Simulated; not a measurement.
A set of 12 reactions (group exchange), with CCSD(T)/CBS values in kJ/mol:

```csv
reaction,ΔE
`CO[B]([AlH2])[SiH3]` + `[SiH3][GeH3]` → `[AlH2][SiH2][GeH3]` + `COB[SiH3]`,-52.2
`[CH3][SnH]([SiH3])[Cl]` + CH₄ → `[CH3][SnH]([CH3])[SiH3]` + HCl,123.3
`[F][GeH]1[CH2][CH2]1` + CH₄ → `[CH3][GeH]1[CH2][CH2]1` + H–F,51.1
`OCO[SiH3]` + `N=CS` → `N=C([SiH3])S` + `OCO`,81.5
`Cl/C=C/CCl` + `[SiH3]S` → `S[SiH2]CCl` + `C=CCl`,-27.4
`[AlH2][SiH2]CS[SiH3]` + `BC[SiH3]` → `[AlH2][SiH2]BC[SiH3]` + `CS[SiH3]`,34.6
`[AlH2][O]C[SiH2][SiH3]` + `C=N` → `N=CC[SiH2][SiH3]` + `[OH][AlH2]`,-97.3
`[CH3][GeH]([Cl])[SeH]` + `[SiH3][SeH]` → `[SeH][SiH2][SeH]` + `[CH3][GeH2][Cl]`,-2.0
`[NH2][Al]([OH])[F]` + `C#CN[SiH3]` → `[NH2][Al]([F])[NH][SiH3]` + `C#CO`,77.8
`F[B](Cl)[GeH3]` + `[CH3][AlH2]` → `[CH3][AlH][B](F)[GeH3]` + HCl,138.2
`FC1([TeH])CO1` + `O[SiH2][SiH3]` → `O[SiH]([SiH3])[TeH]` + `FC1CO1`,-123.0
`F/C=[C](\F)[AlH2]` + SiH₄ → `F/[C]([AlH2])=C\[SiH3]` + H–F,-95.5
```

Calculated with an electronic-structure code (gas phase, PBE0-D4/def2-TZVP geometries, no zero-point term in ΔE). CCSD(T)/CBS is the MP2 limit (def2-TZVPP, def2-QZVPP) plus CCSD(T) − MP2 in def2-TZVPP, frozen cores. This one scheme is used for every species. Double bonds are as drawn, so ΔE can hold a change between cis and trans. Functionals use def2-TZVPP. B3LYP here is the variant with VWN-RPA as its local correlation; programs differ in this. Elements past krypton have def2 core potentials. For Ge, Se, Sn, Te outer-core shells are correlated without core-valence functions, which leaves a few kJ/mol of doubt a bond. Scalar relativity is left out up to krypton. Each species was taken in one conformer, which may not be the lowest. Close contacts that the SMILES don't draw, and that count in the energies: S···Al 2.52 Å in `[AlH2][SiH2]CS[SiH3]`.

Q: Give the mean, mean absolute and largest difference (level minus CCSD(T)/CBS, kJ/mol) for: B3LYP-D4, ωB97M-V, B2PLYP, PBE, r2SCAN, HF/def2-TZVPP, MP2/def2-TZVPP, SCS-MP2/def2-TZVPP, CCSD/def2-TZVPP, HF/def2-QZVPP, MP2/def2-QZVPP, SCS-MP2/def2-QZVPP, HF/CBS(def2), CCSD/CBS(def2). (Estimate.)

A: The calculation gave: 
```csv
level,mean,mean absolute,largest
B3LYP-D4,5.2,6.2,16.7
ωB97M-V,4.2,5.1,13.5
B2PLYP,5.1,6.4,15.4
PBE,1.7,6.8,23.7
r2SCAN,4.1,5.6,19.6
HF/def2-TZVPP,10.3,14.3,30.7
MP2/def2-TZVPP,0.8,4.8,12.5
SCS-MP2/def2-TZVPP,3.8,4.1,9.5
CCSD/def2-TZVPP,1.7,3.8,8.2
HF/def2-QZVPP,10.9,14.7,33.1
MP2/def2-QZVPP,0.4,4.8,11.9
SCS-MP2/def2-QZVPP,3.4,3.5,9.1
HF/CBS(def2),10.9,14.7,33.4
CCSD/CBS(def2),0.7,1.6,4.4
```

The largest T1 diagnostic in the set is 0.015, for `CO[B]([AlH2])[SiH3]` (customary mark 0.02).

CCSD(T)/CBS is a level of theory with its own doubt, and the functionals carry their triple-zeta basis error, so these figures describe this set and don't rank the functionals.

Wall-clock times of runs on species here (2 to 15 atoms): PBE0-D4/def2-TZVPP single point (45 runs), 0.15 to 7.5 s each on 2 to 4 threads, plus one NVIDIA H100 GPU for one of the runs; B97M-V/def2-TZVPP single point (31 runs), 0.45 to 13 s each on 2 to 4 threads; wB97M-V/def2-TZVPP single point (45 runs), 0.55 to 26 s each on 2 to 4 threads, plus one NVIDIA H100 GPU for one of the runs; PBE0-D4/def2-TZVP relaxation (45 runs), 0.65 to 83 s each on 2 to 4 threads, plus one NVIDIA H100 GPU for one of the runs; MP2/def2-QZVPP single point (34 runs), 3.5 to 46 s each on 2 to 4 threads, plus one NVIDIA H100 GPU for one of the runs; PBE0-D4/def2-TZVP vibrational analysis (31 runs), 1.2 s to 3 min each on 2 to 4 threads. They ran on various AMD EPYC, Arm Neoverse and Intel Xeon processors (where recorded). Some hosts and some GPUs were shared, and the program was a development build.
